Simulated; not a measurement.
Species: Cf XI. Configuration: [Hg] 5f6 6p2 (the NIST ground configuration). Calculated with a radial shooting solver on a logarithmic mesh with Libxc functionals: scalar-relativistic Kohn-Sham, PBE, spin-unpolarised, spherical densities, finite nucleus; Fermi nuclear charge, rms radius 5.84 fm (estimated from 0.836 A^(1/3) + 0.57 fm).

Radial electron density D(r) = 4 pi r^2 rho(r):

| r (bohr) | D(r) (e/bohr) |
|---|---|
| 0.001208 | 38.76 |
| 0.001611 | 53.58 |
| 0.002148 | 72.03 |
| 0.002865 | 93.35 |
| 0.003821 | 115.3 |
| 0.005056 | 133.5 |
| 0.006744 | 143.9 |
| 0.008995 | 142.4 |
| 0.012 | 132.1 |
| 0.016 | 125.9 |
| 0.02134 | 140.3 |
| 0.02824 | 173.5 |
| 0.03766 | 196.3 |
| 0.05023 | 179.2 |
| 0.067 | 155.7 |
| 0.08936 | 176.8 |
| 0.1182 | 187.9 |
| 0.1577 | 138.6 |
| 0.2103 | 125.7 |
| 0.2805 | 139.8 |
| 0.3741 | 87.57 |
| 0.495 | 50.49 |
| 0.6603 | 45.77 |
| 0.8806 | 29.41 |
| 1.175 | 13.77 |
| 1.567 | 4.715 |
| 2.073 | 0.8129 |
| 2.765 | 0.04253 |
| 3.687 | 0.0004527 |

D(r) has 4 maxima, at r = 0.00748, 0.0386, 0.109, 0.263 bohr, and minima at 0.0156, 0.0681, 0.190 bohr, inside which lie 1.82, 10.75, 30.18 electrons.

The run behind this needed 0.17 s (wall time) on one thread (processor not recorded).
